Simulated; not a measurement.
Input (B2GP-PLYP/def2-TZVPD):

Input:
```yaml
crystal:
  periodic: [false, false, false]
  atoms:
    - {symbol: Cd, position_ang: [-0.26719570, -0.16242977, -0.22077750]}
    - {symbol: C, position_ang: [1.35646363, 0.82460186, 1.12081387]}
    - {symbol: H, position_ang: [1.86111821, 0.00485552, 1.62416967]}
    - {symbol: H, position_ang: [0.81830230, 1.47429464, 1.80514496]}
    - {symbol: H, position_ang: [2.00719141, 1.36986754, 0.44312216]}
basis:
  gaussian:
    orbitals: def2-TZVPD
hamiltonian:
  xc: {name: B2GP-PLYP}
magnetization: {spin_polarized: true, initial_magnetization: 1}
correlation: {electrons: outside_noble_gas}
```

End of the output:

```
integrals: 0.07 GiB planned
838 factors; integrals over basis functions are off by at most 9.6e-4 eV
mean field: 0.46 GiB planned
mean field evaluation 1: about -5632.1710 eV, gradient 2.9e1 eV
mean field evaluation 2: about -5632.2109 eV, gradient 2.9e1 eV
mean field evaluation 4: about -5636.6603 eV, gradient 2.4e0 eV
mean field evaluation 8: about -5636.7325 eV, gradient 1.8e-1 eV
mean field evaluation 16: about -5636.7334 eV, gradient 1.1e-3 eV
mean field -5636.73336412 eV, -207.1461304163 hartree, gradient 4.8e-6 eV, S^2 0.781593; 0 other end points of the search recorded, 0 dependent functions left out
5 core orbitals not correlated
reference -5636.73346658 eV, -207.1461341815 hartree; 10, 9 occupied and 89, 90 virtual orbitals, 838 factors
second order -15.54843436 eV of doubles, -0.00000000 eV of singles
Total energy: -5642.33090294 eV, -207.3518361740 hartree
```

The spin state was set by rule; other spins were not relaxed.
